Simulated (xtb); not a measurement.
1-butanol (C4H10O), SMILES CCCCO. All values are semi-empirical tight-binding results from xtb (GFN2-xTB unless named), good for trends rather than for accurate numbers. The structure is a stationary point at GFN2-xTB. The values are those of a single conformer.

Optimised geometry:

```xyz
15

C     -2.5101    -0.1167     0.1199
C     -1.1788    -0.0616    -0.6191
C     -0.0021     0.0038     0.3490
C      1.3375     0.0545    -0.3777
O      2.3669     0.1230     0.5864
H     -2.5551    -0.9961     0.7581
H     -3.3375    -0.1607    -0.5847
H     -2.6361     0.7648     0.7437
H     -1.1606     0.8151    -1.2708
H     -1.0777    -0.9462    -1.2525
H     -0.0846     0.8902     0.9800
H     -0.0058    -0.8693     1.0035
H      1.3696     0.9353    -1.0367
H      1.4555    -0.8435    -1.0025
H      3.2181     0.1467     0.1384
```
Charge 0, spin multiplicity 1.

```
Item                                              Value
----------------------------------------  -------------
point group as xtb finds it                          Cs
orbital gap                                    12.11 eV
dipole moment                                    1.69 D
zero-point energy                         84.3 kcal/mol
G − E(el) at 298.15 K (modified RRHO)     65.3 kcal/mol
static polarisability (D4 model)             56.5 bohr³
solvation energy, GFN2-xTB/ALPB(water)    -4.7 kcal/mol
solvation energy, GFN2-xTB/ALPB(benzene)  -4.9 kcal/mol
```

**Question.** Give the IR lines (harmonic; lines under 4 % of the strongest left out, lines within 3 cm⁻¹ merged). (An estimate is asked for; the answer gives what the named calculation found.)

**Answer.** ν (cm⁻¹): 290 (vs), 420 (w), 778 (w), 939 (w), 1078 (m), 1105 (w), 1162 (w), 1217 (m), 1287 (m), 1357 (w), 1384 (w), 2849 (s), 2883 (m), 2963 (m), 2979 (m), 2989 (m), 3000 (m), 3035 (s), 3042 (m), 3567 (w) (against the strongest line: vs over 80 %, s over 45 %, m over 15 %, w over 4 %, vw less)

Computed atomic charges and the Wiberg bond orders between heavy atoms:
charges (e) C1 -0.10, C2 -0.06, C3 -0.07, C4 0.09, O5 -0.44, H6 0.04, H7 0.04, H8 0.04, H9 0.03, H10 0.03, H11 0.05, H12 0.05, H13 0.01, H14 0.01, H15 0.28. Bond orders C1–C2 1.02, C2–C3 1.01, C3–C4 1.00, C4–O5 0.99.
